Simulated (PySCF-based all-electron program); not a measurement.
## Distorting ThH₂O, singlet

All-electron Kohn–Sham DFT on the free molecule, computed near the basis limit with an in-house program on PySCF integrals; Koelling–Harmon scalar relativity, no spin–orbit coupling, spin-restricted. Forces are good to about 0.008 eV/Å. Atoms are numbered as listed.

Shape A:

```xyz
4

Th    0.0000    0.0000    0.0000
O     0.0000    0.0000    1.8700
H     1.1666    1.6357   -0.5761
H     1.1666   -1.6357   -0.5761
```

PBE forces:

```csv
atom,Fx,Fy,Fz (eV/Å)
Th1,-0.339,0.000,0.227
O2,0.056,0.000,-0.176
H3,0.141,0.090,-0.025
H4,0.141,-0.090,-0.025
```

Q: What forces does HSE06 give in shape A?

A: The forces move by 0.506 eV/Å (r.m.s. over the atoms) from PBE.

```csv
atom,Fx,Fy,Fz (eV/Å)
Th1,-0.174,0.000,0.933
O2,0.013,0.000,-0.875
H3,0.080,0.073,-0.029
H4,0.080,-0.073,-0.029
```

Shape B:

```xyz
4

Th    0.0000    0.0000    0.0000
O     0.0000    0.0000    1.6830
H     1.1666    1.6357   -0.5761
H     1.1666   -1.6357   -0.5761
```

Against shape A, Th1–O2 goes from 1.870 to 1.683 Å.

PBE forces:

```
atom      Fx      Fy  Fz (eV/Å)
 Th1  -0.628   0.000    -10.795
  O2   0.121   0.000     10.871
  H3   0.254   0.231     -0.038
  H4   0.254  -0.231     -0.038
```

Q: What forces does HSE06 give in shape B?

A: The forces move by 0.476 eV/Å (r.m.s. over the atoms) from PBE.

```
atom      Fx      Fy  Fz (eV/Å)
 Th1  -0.484   0.000    -10.127
  O2   0.079   0.000     10.213
  H3   0.203   0.230     -0.043
  H4   0.203  -0.230     -0.043
```
